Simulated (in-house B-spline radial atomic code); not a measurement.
## Rn III (Rn2+): [Xe] 4f14 5d10 6s2 6p4

Computed with an all-electron radial atomic-structure program (B-spline basis): Dirac-Kohn-Sham relativistic LDA, spherical fractional occupations, Fermi nucleus of rms radius 5.6915 fm.

Screening seen three ways: the hydrogenic charge with the same mean radius, Z_r = [3n² - l(l+1)]/(2<r>), the one with the same energy, Z_e = n√(-2ε), and Slater's rules. Values are occupation-weighted means over j. An effective charge above Z reflects the relativistic contraction of the inner shells.

| shell | electrons | ε (eV) | <r> (bohr) | Z_r | Z_e | Slater |
| --- | --- | --- | --- | --- | --- | --- |
| 1s | 2 | -97636 | 0.01512 | 99.20 | 84.71 | 85.70 |
| 2s | 2 | -17799 | 0.06281 | 95.53 | 72.34 | 81.85 |
| 2p | 6 | -15339 | 0.0575 | 86.95 | 67.15 | 81.85 |
| 3s | 2 | -4382.7 | 0.1632 | 82.73 | 53.84 | 74.75 |
| 3p | 6 | -3673.3 | 0.1651 | 75.72 | 49.29 | 74.75 |
| 3d | 10 | -2898.2 | 0.1508 | 69.62 | 43.78 | 64.85 |
| 4s | 2 | -1059.1 | 0.3578 | 67.08 | 35.29 | 58.25 |
| 4p | 6 | -822.95 | 0.3808 | 60.40 | 31.11 | 58.25 |
| 4d | 10 | -536.95 | 0.3996 | 52.56 | 25.13 | 46.85 |
| 4f | 14 | -236.6 | 0.4077 | 44.15 | 16.68 | 35.45 |
| 5s | 2 | -219.8 | 0.771 | 48.64 | 20.10 | 28.35 |
| 5p | 6 | -149.5 | 0.8683 | 42.04 | 16.57 | 28.35 |
| 5d | 10 | -66.021 | 1.076 | 32.08 | 11.01 | 14.85 |
| 6s | 2 | -40.552 | 1.811 | 29.82 | 10.36 | 8.95 |
| 6p | 4 | -25.467 | 2.236 | 23.70 | 8.21 | 8.95 |

The least bound orbital is 6p3/2 at -24 eV, and it is also the most diffuse (<r> = 2.316 bohr).

Spin-orbit splittings of the orbital energies (j = l + 1/2 above j = l - 1/2 when positive): 2p 2710 eV, 3p 613.7 eV, 3d 129.3 eV, 4p 154.6 eV, 4d 28.98 eV, 4f 7.036 eV, 5p 32.63 eV, 5d 4.453 eV, 6p 4.413 eV.

For the 1s electron the small component carries 10.8 % of the norm, the zero-frequency Breit interaction raises the level by 400 eV, self-energy by 265.1 eV, and vacuum polarisation lowers it by 60.02 eV.

The density falls to 0.001 bohr⁻³ at 4.015 bohr; Σ<r²> = 55.958 bohr² gives, by the non-relativistic formula and without the paramagnetism of open shells, a Langevin diamagnetic susceptibility of -44.32×10⁻⁶ cm³/mol.

The run behind this took 2.1 s (wall time) on one thread (processor not recorded).
